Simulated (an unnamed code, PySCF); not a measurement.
Breaking the In1–H2 bond in ClFHIn (SMILES [F][InH][Cl]) (multiplicity 1 held, fragments rigid). Energies count from the point at 1.694 Å.
Geometry at that point (charge 0, multiplicity 1):
| atom | x (Å) | y (Å) | z (Å) |
|---|---|---|---|
| In | -0.0947 | -0.4182 | 0.2022 |
| H | -1.0212 | -1.8132 | 0.4545 |
| F | 1.5781 | -0.1126 | 1.1639 |
| Cl | -0.5023 | 1.3717 | -1.2258 |

R- and RO- levels are restricted; in cc, def2 and unpolarised 6-31G sets they are followed outwards from rest. U- levels take the lowest unrestricted solution at each point, which mixes spins at long bonds. Curves can end on different states.

Frozen-core correlation. Filled d and f shells under p-block atoms count as core. Rows in 3-21G carry no dispersion term and start afresh at each structure; the Pople sets are all-electron and without relativity.

The values were computed with the unnamed code (Gaussian basis) for Hartree–Fock, density functionals and correlated methods; PySCF for 3-21G rows. Values without a source in brackets are computed. In def2 rows elements past Kr take small-core potentials, without spin–orbit coupling.

Problem. One of these levels gives 287.1 kJ/mol for the energy at R = 5.419 Å. Which one is it?
A. R-HF/3-21G
B. U-B3LYP/def2-TZVPP
C. R-CCSD/def2-TZVPP

Solution. B, U-B3LYP/def2-TZVPP. The others give 673.0 (R-HF/3-21G), 339.5 (R-CCSD/def2-TZVPP). With the bond pulled this far, CCSD on a closed-shell reference ends too high, and restricted HF far more so: that is a failure of these methods, and neither value is the bond's true energy.

Doubts at one or more of the structures used: a restricted determinant that unrestricted orbitals would lower (R-HF/3-21G, R-CCSD/def2-TZVPP); a spin-contaminated determinant (U-B3LYP/def2-TZVPP); other coupled-cluster roots lie near (R-CCSD/def2-TZVPP).

The unnamed code is a program for electronic structure.
